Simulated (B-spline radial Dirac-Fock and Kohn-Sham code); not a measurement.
## Magnetic form factor of the 6d shell of Np

System: the Np atom, configuration [Rn] 5f4 6d3 (an excited configuration).

The run's input, task.json:

```json
{"items": [{
  "Z": 93,
  "q": 0,
  "cfg": [[1, 0, 2], [2, 0, 2], [2, 1, 6], [3, 0, 2], [3, 1, 6], [3, 2, 10], [4, 0, 2], [4, 1, 6], [4, 2, 10], [4, 3, 14], [5, 0, 2], [5, 1, 6], [5, 2, 10], [5, 3, 4], [6, 0, 2], [6, 1, 6], [6, 2, 3]],
  "A": 237,
  "rrms": 5.7436,
  "do": ["scatter"],
  "s": [0.0, 0.05, 0.1, 0.15, 0.2, 0.25, 0.3, 0.35, 0.4, 0.45, 0.5, 0.6, 0.7, 0.8, 0.9, 1.0, 1.1, 1.2, 1.4, 1.6, 1.8, 2.0, 2.5, 3.0, 3.5, 4.0, 5.0, 6.0],
  "pz": [0, 0.1, 0.14, 0.21, 0.3, 0.43, 0.62, 0.89, 1.3, 1.8, 2.7, 3.8, 5.5, 7.9, 11.0, 16.0, 24.0, 34.0, 49.0, 71.0, 100.0],
  "hv_scatter": [1000, 5000, 8047.8, 10000, 20000, 50000, 500000, 1000000]
}]}
```

Run with: `python xray_run.py task.json out`

The computed values come from a radial B-spline solver: Dirac-Fock densities. ⟨j_K⟩ is the integral of the 6d radial density with the spherical Bessel function j_K(4πsr), s = sin θ/λ.

```csv
s (Å⁻¹),⟨j0⟩,⟨j2⟩,⟨j4⟩
0,1.0000,0.0000,0.0000
0.05,0.7494,0.0924,0.0054
0.1,0.3459,0.1939,0.0406
0.15,0.1008,0.1945,0.0804
0.2,0.0002,0.1457,0.0981
0.25,-0.0259,0.0920,0.0955
0.3,-0.0221,0.0497,0.0819
0.35,-0.0100,0.0215,0.0642
0.4,0.0011,0.0053,0.0467
0.45,0.0084,-0.0023,0.0316
0.5,0.0117,-0.0044,0.0195
0.6,0.0104,-0.0013,0.0048
0.7,0.0052,0.0033,-0.0007
0.8,0.0010,0.0057,-0.0010
0.9,-0.0012,0.0058,0.0005
1,-0.0015,0.0045,0.0022
1.1,-0.0009,0.0028,0.0032
1.2,0.0001,0.0013,0.0036
1.4,0.0015,-0.0003,0.0027
1.6,0.0018,-0.0004,0.0013
```

Radial moments of the shell: ⟨r²⟩ = 16.30, ⟨r⁴⟩ = 573.5, ⟨r⁶⟩ = 37440 in powers of bohr.
